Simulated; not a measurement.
Results of a calculation; reference values are marked as such.
All-electron atom: As2+ in [Ar] 3d10 4s2 4p0.5 4f0.5 (fractional occupations, a model configuration).

Level of theory: scalar-relativistic Kohn-Sham, SOGGA, spin-polarised, spherical densities, point nucleus; open shells are filled with parallel spins first (a radial shooting solver on a logarithmic mesh with Libxc functionals).

Energy parts (hartree):
total: -2257.63101
kinetic: 2301.13322
electron-nucleus: -5416.02202
Hartree: 938.31572
exchange-correlation: -81.05793

Orbitals (lengths in bohr, moments of r in powers of bohr):
| orbital | occ. | eigenvalue (hartree) | <1/r> |
|---|---|---|---|
| 1s up | 1 | -431.2760 | 33.45 |
| 1s down | 1 | -431.2749 | 33.45 |
| 2s up | 1 | -55.52197 | 7.364 |
| 2s down | 1 | -55.52151 | 7.364 |
| 2p up | 3 | -48.81499 | 7.218 |
| 2p down | 3 | -48.81408 | 7.218 |
| 3s up | 1 | -7.90693 | 2.384 |
| 3s down | 1 | -7.90561 | 2.384 |
| 3p up | 3 | -5.83216 | 2.232 |
| 3p down | 3 | -5.83055 | 2.232 |
| 3d up | 5 | -2.41674 | 1.913 |
| 3d down | 5 | -2.41393 | 1.915 |
| 4s up | 1 | -1.34784 | 0.7401 |
| 4s down | 1 | -1.32115 | 0.7438 |
| 4p up | 0.5 | -0.93925 | 0.6245 |
| 4p down | 0 | -0.91033 | 0.6261 |
| 4f up | 0.5 | -0.20668 | 0.1813 |

The highest occupied level is 4f up at -5.624 eV. The configuration is held as typed, so some empty levels lie below it. Spin moment in Bohr magnetons: 1. Summed over all electrons, <r^2> = 41.22 bohr^2, which gives a Langevin (diamagnetic) susceptibility term of -32.6 x 10^-6 cm^3/mol. The density falls to 0.001 e/bohr^3 at r = 3.50 bohr.

The calculation behind this took 0.29 s of wall time on one thread (processor not recorded).
